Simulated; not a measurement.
Au, doublet (core potentials on Au).

The program was given this input:
Input:
```yaml
crystal:
  periodic: [false, false, false]
  atoms:
    - {symbol: Au, position_ang: [0.00000000, 0.00000000, 0.00000000]}
basis:
  gaussian:
    orbitals: def2-SVP
hamiltonian:
  xc: pbe
magnetization: {spin_polarized: true, initial_magnetization: 1}
```

Task: What does this run give for the number of basis functions, total energy, <S^2>?

Result: 
```yaml
number_of_basis_functions: 32
total_energy: -135.7401 Eh
"<S^2>": 0.751
```
